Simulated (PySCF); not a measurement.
C7H7O, charge -1, singlet, at a GFN2-xTB geometry (a state made from the parent by changing its charge) (in this run its highest filled SCF level lies above zero, so its values depend strongly on the basis, on diffuse functions most of all); HF/STO-3G (PySCF).

Here is a job for PySCF.
```python
from pyscf import gto, scf

mol = gto.M(
    atom='''
C    -2.804405   -0.319831   -0.104871
C    -1.310307   -0.144215   -0.039032
C    -0.458425   -1.245443    0.021675
C     0.905664   -1.104561    0.066585
C     1.549066    0.174619    0.052742
O     2.801993    0.314018    0.093732
C     0.642139    1.279914   -0.010335
C    -0.720418    1.116519   -0.054534
H    -3.145997   -1.064904    0.617809
H    -3.123622   -0.655987   -1.097631
H    -3.313649    0.620976    0.107676
H    -0.894682   -2.243621    0.035707
H     1.538188   -1.985400    0.116111
H     1.066248    2.279063   -0.021667
H    -1.362308    1.995718   -0.101247
''',
    basis='sto-3g',
    charge=-1,
    spin=0,
    verbose=4,
    symmetry=True,
)

mf = scf.RHF(mol)
mf.kernel()
mf.analyze()
```

What the program printed (banner, timings and long lists left out):

```
PySCF version 2.14.0

[INPUT] verbose = 4
[INPUT] num. atoms = 15
[INPUT] num. electrons = 58
[INPUT] charge = -1
[INPUT] spin (= nelec alpha-beta = 2S) = 0
[INPUT] symmetry True subgroup None
[INPUT] Mole.unit = angstrom
[INPUT] Symbol           X                Y                Z      unit          X                Y                Z       unit  Magmom
[INPUT]  1 C     -2.804405000000  -0.319831000000  -0.104871000000 AA   -5.299557392361  -0.604392996146  -0.198177468409 Bohr   0.0
[INPUT]  2 C     -1.310307000000  -0.144215000000  -0.039032000000 AA   -2.476121369100  -0.272526853054  -0.073759790094 Bohr   0.0
[INPUT]  3 C     -0.458425000000  -1.245443000000   0.021675000000 AA   -0.866297698654  -2.353546173757   0.040959813750 Bohr   0.0
[INPUT]  4 C      0.905664000000  -1.104561000000   0.066585000000 AA    1.711456920878  -2.087317777876   0.125827414004 Bohr   0.0
[INPUT]  5 C      1.549066000000   0.174619000000   0.052742000000 AA    2.927310488876   0.329982086145   0.099667935262 Bohr   0.0
[INPUT]  6 O      2.801993000000   0.314018000000   0.093732000000 AA    5.294999372948   0.593408018184   0.177127809108 Bohr   0.0
[INPUT]  7 C      0.642139000000   1.279914000000  -0.010335000000 AA    1.213466843902   2.418686922997  -0.019530319497 Bohr   0.0
[INPUT]  8 C     -0.720418000000   1.116519000000  -0.054534000000 AA   -1.361392715207   2.109915122873  -0.103054324477 Bohr   0.0
[INPUT]  9 H     -3.145997000000  -1.064904000000   0.617809000000 AA   -5.945072718703  -2.012376908954   1.167489807291 Bohr   0.0
[INPUT] 10 H     -3.123622000000  -0.655987000000  -1.097631000000 AA   -5.902790096666  -1.239635771275  -2.074221975832 Bohr   0.0
[INPUT] 11 H     -3.313649000000   0.620976000000   0.107676000000 AA   -6.261889082939   1.173474569928   0.203478150189 Bohr   0.0
[INPUT] 12 H     -0.894682000000  -2.243621000000   0.035707000000 AA   -1.690703948578  -4.239829217323   0.067476450730 Bohr   0.0
[INPUT] 13 H      1.538188000000  -1.985400000000   0.116111000000 AA    2.906754048092  -3.751862247711   0.219417990049 Bohr   0.0
[INPUT] 14 H      1.066248000000   2.279063000000  -0.021667000000 AA    2.014916700865   4.306804890630  -0.040944695941 Bohr   0.0
[INPUT] 15 H     -1.362308000000   1.995718000000  -0.101247000000 AA   -2.574389017304   3.771360441865  -0.191329100934 Bohr   0.0

nuclear repulsion = 332.270282505546
point group symmetry = C1
symmetry origin: [0. 0. 0.]
symmetry axis x: [1. 0. 0.]
symmetry axis y: [0. 1. 0.]
symmetry axis z: [0. 0. 1.]
num. orbitals of irrep A = 47
number of shells = 31
number of NR pGTOs = 141
number of NR cGTOs = 47
basis = sto-3g
ecp = {}

******** <class 'pyscf.scf.hf.RHF'> ********
method = RHF
initial guess = minao
damping factor = 0
level_shift factor = 0
DIIS = <class 'pyscf.scf.diis.CDIIS'>
diis_start_cycle = 1
diis_space = 8
diis_damp = 0
SCF conv_tol = 1e-09
SCF conv_tol_grad = None
SCF max_cycles = 50
direct_scf = True
direct_scf_tol = 1e-13
Set gradient conv threshold to 3.16228e-05
Initial guess from minao.
init E= -342.046733509946
  HOMO = -0.134104178768988  LUMO = 0.143647885713809  gap/eV = 7.55802
cycle= 1 E= -339.3851036405  delta_E= 2.66  |g|= 0.627  |ddm|= 5.32
  HOMO = 0.246714902815235  LUMO = 0.470329703186791  gap/eV = 6.08487
cycle= 2 E= -339.524868456896  delta_E= -0.14  |g|= 0.372  |ddm|= 1.56
  HOMO = 0.103094706414784  LUMO = 0.512859530103054  gap/eV = 11.15027
cycle= 3 E= -339.566619673498  delta_E= -0.0418  |g|= 0.0653  |ddm|= 0.575
  HOMO = 0.0760933570606745  LUMO = 0.491720415978078  gap/eV = 11.30979
cycle= 4 E= -339.569168471127  delta_E= -0.00255  |g|= 0.018  |ddm|= 0.154
  HOMO = 0.0799407708875293  LUMO = 0.494757413089873  gap/eV = 11.28774
cycle= 5 E= -339.569447824121  delta_E= -0.000279  |g|= 0.00808  |ddm|= 0.0514
  HOMO = 0.0791509908867225  LUMO = 0.49538582757211  gap/eV = 11.32633
cycle= 6 E= -339.569516025601  delta_E= -6.82e-05  |g|= 0.00407  |ddm|= 0.0262
  HOMO = 0.0784726051942806  LUMO = 0.495299887060099  gap/eV = 11.34245
cycle= 7 E= -339.569530630002  delta_E= -1.46e-05  |g|= 0.00107  |ddm|= 0.0146
  HOMO = 0.0783539412632566  LUMO = 0.495292652694498  gap/eV = 11.34548
cycle= 8 E= -339.569531595281  delta_E= -9.65e-07  |g|= 0.000337  |ddm|= 0.00388
  HOMO = 0.0783882136393903  LUMO = 0.495351350681098  gap/eV = 11.34614
cycle= 9 E= -339.569531662619  delta_E= -6.73e-08  |g|= 8.12e-05  |ddm|= 0.000884
  HOMO = 0.0783895294009596  LUMO = 0.495351647190335  gap/eV = 11.34612
cycle= 10 E= -339.56953166651  delta_E= -3.89e-09  |g|= 2.75e-05  |ddm|= 0.000213
  HOMO = 0.0783924697293921  LUMO = 0.495354585444408  gap/eV = 11.34612
cycle= 11 E= -339.569531667003  delta_E= -4.94e-10  |g|= 1.11e-05  |ddm|= 6.24e-05
  HOMO = 0.078392281626658  LUMO = 0.495355617476602  gap/eV = 11.34615
Extra cycle  E= -339.569531667064  delta_E= -6.14e-11  |g|= 4.5e-06  |ddm|= 2.12e-05
converged SCF energy = -339.569531667064
**** SCF Summaries ****
Total Energy =                        -339.569531667064496
Nuclear Repulsion Energy =             332.270282505546390
One-electron Energy =                -1136.192436441067457
Two-electron Energy =                  464.352622268456514
Two-electron Coulomb Energy =          512.046887614086245
DFT Exchange-Correlation Energy =      -47.694265345629731
HOMO-LUMO gap [eV] =                    11.346150287999725
**** MO energy ****
MO #1   energy= -19.8431058220572  occ= 2
MO #2   energy= -10.8782886334265  occ= 2
MO #3   energy= -10.8274400470203  occ= 2
MO #4   energy= -10.8126442839855  occ= 2
MO #5   energy= -10.8124501120056  occ= 2
MO #6   energy= -10.7710831695593  occ= 2
MO #7   energy= -10.7506282493461  occ= 2
MO #8   energy= -10.7485690514673  occ= 2
MO #9   energy= -0.985399747441847 occ= 2
MO #10  energy= -0.866089189407931 occ= 2
MO #11  energy= -0.770168991319228 occ= 2
MO #12  energy= -0.73811479195494  occ= 2
MO #13  energy= -0.649964764779739 occ= 2
MO #14  energy= -0.553277212996072 occ= 2
MO #15  energy= -0.513139384312607 occ= 2
MO #16  energy= -0.399119990214356 occ= 2
MO #17  energy= -0.389745809503718 occ= 2
MO #18  energy= -0.381383784223602 occ= 2
MO #19  energy= -0.361263282283303 occ= 2
MO #20  energy= -0.318365863376318 occ= 2
MO #21  energy= -0.31211568957176  occ= 2
MO #22  energy= -0.257586171665972 occ= 2
MO #23  energy= -0.250392522306318 occ= 2
MO #24  energy= -0.215081072067429 occ= 2
MO #25  energy= -0.182914551304212 occ= 2
MO #26  energy= -0.13514768341102  occ= 2
MO #27  energy= -0.0810352416053863 occ= 2
MO #28  energy= -0.0174616491062187 occ= 2
MO #29  energy= 0.078392281626658  occ= 2
MO #30  energy= 0.495355617476602  occ= 0
MO #31  energy= 0.531367423488057  occ= 0
MO #32  energy= 0.734422234283786  occ= 0
MO #33  energy= 0.784047888811361  occ= 0
MO #34  energy= 0.812287841285665  occ= 0
MO #35  energy= 0.874461938216051  occ= 0
MO #36  energy= 0.885510741486736  occ= 0
MO #37  energy= 0.889993858589363  occ= 0
 ** Mulliken pop on meta-lowdin orthogonal AOs  **
 ** Mulliken pop  **
 ** Mulliken atomic charges  **
charge of    0C =     -0.09819
charge of    1C =     -0.12606
charge of    2C =     -0.04284
charge of    3C =     -0.16912
charge of    4C =      0.10121
charge of    5O =     -0.42503
charge of    6C =     -0.17255
charge of    7C =     -0.04193
charge of    8H =      0.00767
charge of    9H =      0.00415
charge of   10H =      0.01084
charge of   11H =     -0.00967
charge of   12H =     -0.01421
charge of   13H =     -0.01464
charge of   14H =     -0.00963

WARN: System has nonzero charge -1; the dipole moment is origin-dependent.
Location of origin: [0. 0. 0.]

Dipole moment(X, Y, Z, Debye): -5.09910, -0.58187, -0.17005
```
